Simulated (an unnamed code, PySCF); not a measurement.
C₃H₇O (SMILES C[C](C)O), doublet, at a GFN2-xTB geometry. Base run: B3LYP5/def2-SVP run with PySCF.

PySCF was given this input:
```python
from pyscf import gto, scf, dft

mol = gto.Mole()
mol.atom = '''
    C     1.308612   -0.668082    0.052672
    C    -0.002269   -0.005917   -0.173843
    C    -1.270293   -0.627103    0.294917
    O     0.060232    1.371573   -0.290969
    H     1.538362   -0.772410    1.120951
    H     1.312213   -1.666400   -0.383086
    H     2.095429   -0.073487   -0.403560
    H    -2.131528   -0.199102   -0.221686
    H    -1.429941   -0.487379    1.374245
    H    -1.249572   -1.697379    0.103190
    H    -0.833119    1.730179   -0.304772
'''
mol.basis = 'def2-svp'
mol.charge = 0
mol.spin = 1
mol.verbose = 3
mol.build()

mf = dft.UKS(mol)
mf.xc = 'b3lyp5'
mf.kernel()
```

The same geometry, method and basis name were run in the unnamed code and PySCF, at each program's defaults and at the settings that a row names. The base is PySCF at its defaults. Differences at the defaults can come from grids, fitting, cores and function types together.

```csv
code and settings,ΔE vs base (mEh),basis functions,E (Eh),SCF cycles,dipole (D)
"PySCF, defaults (exact integrals, its default grid, spherical functions)",0.000,91,-193.43856,11,1.44
"unnamed code, defaults (factorised integrals, its default grid, spherical functions)",0.002,91,-193.43855,-,-
"PySCF, density fitting with def2-universal-jkfit",-0.051,91,-193.43861,11,1.44
"PySCF, fine grid",-0.001,91,-193.43856,11,1.44
"unnamed code, high accuracy",-0.001,91,-193.43856,-,-
```

Open shells are given as the SCF converged; they aren't shown to be the lowest states, and a large step between rows can be another state.
